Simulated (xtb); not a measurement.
xtb input (GFN2-xTB):

```bash
xtb mol.xyz --gfn 2 --sp --chrg 1 --uhf 0
```
mol.xyz:
```
3

In     0.00000000     0.00000000     0.00000000
Cl     0.00000000     0.00000000     2.22420773
Cl    -0.00000000    -0.00000000    -2.22420773
```

Output:

```
-----------------------------------------------------------
     |                   =====================                   |
     |                           x T B                           |
     |                   =====================                   |
     |                         S. Grimme                         |
     |          Mulliken Center for Theoretical Chemistry        |
     |                    University of Bonn                     |
      -----------------------------------------------------------

   xtb is free software: you can redistribute it and/or modify it under
   the terms of the GNU Lesser General Public License as published by
   the Free Software Foundation, either version 3 of the License, or
   (at your option) any later version.

   xtb is distributed in the hope that it will be useful,
   but WITHOUT ANY WARRANTY; without even the implied warranty of
   MERCHANTABILITY or FITNESS FOR A PARTICULAR PURPOSE.  See the
   GNU Lesser General Public License for more details.

   Cite this work as:
   * C. Bannwarth, E. Caldeweyher, S. Ehlert, A. Hansen, P. Pracht,
     J. Seibert, S. Spicher, S. Grimme, WIREs Comput. Mol. Sci., 2020, 11,
     e01493. DOI: 10.1002/wcms.1493

   for GFN2-xTB:
   * C. Bannwarth, S. Ehlert and S. Grimme., J. Chem. Theory Comput., 2019,
     15, 1652-1671. DOI: 10.1021/acs.jctc.8b01176
   for GFN1-xTB:
   * S. Grimme, C. Bannwarth, P. Shushkov, J. Chem. Theory Comput., 2017,
     13, 1989-2009. DOI: 10.1021/acs.jctc.7b00118
   for GFN0-xTB:
   * P. Pracht, E. Caldeweyher, S. Ehlert, S. Grimme, ChemRxiv, 2019, preprint.
     DOI: 10.26434/chemrxiv.8326202.v1
   for GFN-FF:
   * S. Spicher and S. Grimme, Angew. Chem. Int. Ed., 2020, 59, 15665-15673.
     DOI: 10.1002/anie.202004239

   for ALPB and GBSA implicit solvation:
   * S. Ehlert, M. Stahn, S. Spicher, S. Grimme, J. Chem. Theory Comput.,
     2021, 17, 4250-4261. DOI: 10.1021/acs.jctc.1c00471

   for ddCOSMO and CPCM-X implicit solvation:
   * M. Stahn, S. Ehlert, S. Grimme, J. Phys. Chem. A,
     2023, XX, XXXX-XXXX. DOI: 10.1021/acs.jpca.3c04382

   for DFT-D4:
   * E. Caldeweyher, C. Bannwarth and S. Grimme, J. Chem. Phys., 2017,
     147, 034112. DOI: 10.1063/1.4993215
   * E. Caldeweyher, S. Ehlert, A. Hansen, H. Neugebauer, S. Spicher,
     C. Bannwarth and S. Grimme, J. Chem. Phys., 2019, 150, 154122.
     DOI: 10.1063/1.5090222
   * E. Caldeweyher, J.-M. Mewes, S. Ehlert and S. Grimme, Phys. Chem. Chem. Phys.
     2020, 22, 8499-8512. DOI: 10.1039/D0CP00502A

   for sTDA-xTB:
   * S. Grimme and C. Bannwarth, J. Chem. Phys., 2016, 145, 054103.
     DOI: 10.1063/1.4959605

   in the mass-spec context:
   * V. Asgeirsson, C. Bauer and S. Grimme, Chem. Sci., 2017, 8, 4879.
[...]
        11                         -0.3620809              -9.8527
        12                         -0.2797298              -7.6118
        13                         -0.2797298              -7.6118
       ...                                ...                  ...
        27                          0.6837803              18.6066
      -------------------------------------------------------------
                  HL-Gap            0.0952949 Eh            2.5931 eV
             Fermi-level           -0.6162278 Eh          -16.7684 eV

 SCC (total)                   0 d,  0 h,  0 min,  0.008 sec
 SCC setup                      ...        0 min,  0.000 sec (  2.423%)
 Dispersion                     ...        0 min,  0.000 sec (  0.604%)
 classical contributions        ...        0 min,  0.000 sec (  0.371%)
 integral evaluation            ...        0 min,  0.002 sec ( 20.069%)
 iterations                     ...        0 min,  0.004 sec ( 50.438%)
 molecular gradient             ...        0 min,  0.002 sec ( 23.052%)
 printout                       ...        0 min,  0.000 sec (  2.782%)

         :::::::::::::::::::::::::::::::::::::::::::::::::::::
         ::                     SUMMARY                     ::
         :::::::::::::::::::::::::::::::::::::::::::::::::::::
         :: total energy              -9.934064482084 Eh    ::
         :: gradient norm              0.020784416863 Eh/a0 ::
         :: HOMO-LUMO gap              2.593106915784 eV    ::
         ::.................................................::
         :: SCC energy                -9.943314080210 Eh    ::
         :: -> isotropic ES            0.120620939286 Eh    ::
         :: -> anisotropic ES         -0.013088419188 Eh    ::
         :: -> anisotropic XC         -0.004044342957 Eh    ::
         :: -> dispersion             -0.001795303166 Eh    ::
         :: repulsion energy           0.009249598125 Eh    ::
         :: add. restraining           0.000000000000 Eh    ::
         :: total charge               1.000000000000 e     ::
         :::::::::::::::::::::::::::::::::::::::::::::::::::::

           -------------------------------------------------
          |                Property Printout                |
           -------------------------------------------------

    * Orbital Energies and Occupations

         #    Occupation            Energy/Eh            Energy/eV
      -------------------------------------------------------------
         1        2.0000           -1.2567359             -34.1975
         2        2.0000           -1.2448658             -33.8745
         3        2.0000           -0.8115754             -22.0841
         4        2.0000           -0.6755387             -18.3823
         5        2.0000           -0.6678246             -18.1724
         6        2.0000           -0.6678246             -18.1724
         7        2.0000           -0.6638752             -18.0650
         8        2.0000           -0.6638752             -18.0650 (HOMO)
         9                         -0.5685803             -15.4719 (LUMO)
        10                         -0.3620809              -9.8527
        11                         -0.3620809              -9.8527
        12                         -0.2797298              -7.6118
        13                         -0.2797298              -7.6118
        14                         -0.2071679              -5.6373
Note: The following floating-point exceptions are signalling: IEEE_DENORMAL
normal termination of xtb
        15                         -0.2052341              -5.5847
        16                         -0.2052341              -5.5847
        17                         -0.2012411              -5.4760
        18                         -0.2012411              -5.4760
        19                         -0.1998621              -5.4385
       ...                                ...                  ...
        27                          0.6837803              18.6066
      -------------------------------------------------------------
                  HL-Gap            0.0952949 Eh            2.5931 eV
             Fermi-level           -0.6162278 Eh          -16.7684 eV

     #   Z          covCN         q      C6AA      α(0)
     1  49 In       1.579     0.467   363.242    43.082
     2  17 Cl       0.790     0.267    91.438    14.628
     3  17 Cl       0.790     0.267    91.438    14.628

 Mol. C6AA /au·bohr⁶  :       1424.364068
 Mol. C8AA /au·bohr⁸  :     123595.641207
 Mol. α(0) /au        :         72.337005

Wiberg/Mayer (AO) data.
largest (>0.10) Wiberg bond orders for each atom

 ---------------------------------------------------------------------------
     #   Z sym  total        # sym  WBO       # sym  WBO       # sym  WBO
 ---------------------------------------------------------------------------
     1  49 In   2.514 --     3 Cl   1.257     2 Cl   1.257
     2  17 Cl   1.750 --     1 In   1.257     3 Cl   0.493
     3  17 Cl   1.750 --     1 In   1.257     2 Cl   0.493
 ---------------------------------------------------------------------------

Topologies differ in total number of bonds
Writing topology from bond orders to xtbtopo.mol

molecular dipole:
                 x           y           z       tot (Debye)
 q only:        0.000       0.000      -0.000
   full:       -0.000      -0.000      -0.000       0.000
molecular quadrupole (traceless):
                xx          xy          yy          xz          yz          zz
 q only:       -4.709       0.000      -4.709       0.000       0.000       9.417
  q+dip:       -7.089       0.000      -7.089       0.000      -0.000      14.177
   full:       -4.051      -0.000      -4.051       0.000      -0.000       8.103

           -------------------------------------------------
          | TOTAL ENERGY               -9.934064482084 Eh   |
          | GRADIENT NORM               0.020784416863 Eh/α |
          | HOMO-LUMO GAP               2.593106915784 eV   |
           -------------------------------------------------

------------------------------------------------------------------------
------------------------------------------------------------------------
 total:
 SCF:
```
